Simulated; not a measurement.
Mulliken charges of CH₅NOSeSi (`N[SiH2]C(O)=[Se]`) from r2SCAN/def2-TZVPP (PBE0-D4/def2-TZVP geometry).

| atom | x (Å) | y (Å) | z (Å) | charge (e) |
| --- | --- | --- | --- | --- |
| N1 | 0.045 | 1.162 | 1.387 | -0.437 |
| Si2 | -0.780 | 0.300 | 0.174 | 0.470 |
| C3 | 0.505 | -0.775 | -0.723 | 0.071 |
| O4 | -0.008 | -1.798 | -1.389 | -0.228 |
| Se5 | 2.236 | -0.377 | -0.743 | -0.247 |
| H6 | 0.971 | 1.515 | 1.201 | 0.166 |
| H7 | -0.442 | 1.690 | 2.091 | 0.155 |
| H8 | -1.829 | -0.553 | 0.787 | -0.075 |
| H9 | -1.412 | 1.088 | -0.924 | -0.096 |
| H10 | 0.713 | -2.252 | -1.860 | 0.221 |

**Question.** By hand: the dipole of these point charges (1 e Å = 4.8032 D).

**Answer.** Σ q r = (-0.378, 0.034, 0.067) e Å, of length 0.385 e Å = 1.85 D.

**Question.** How does the dipole of the full density compare? (Estimate.)

**Answer.** The calculation gave: (-0.191, 0.053, 0.062) e Å, 1.00 D; the point charges give 1.85 times that, at 12° from its direction.

Point charges leave out the atoms' own dipoles, such as those of lone pairs, and Mulliken's split depends on the basis, so the two needn't agree.

Wall-clock times of runs on this molecule (10 atoms): PBE0-D4/def2-TZVPP single point, 3.9 s; PBE0-D4/def2-TZVP relaxation, 81 s; PBE0-D4/def2-TZVP vibrational analysis, 3 min. They ran on 4 threads of Arm Neoverse V1. The hosts were shared, and the program was a development build.
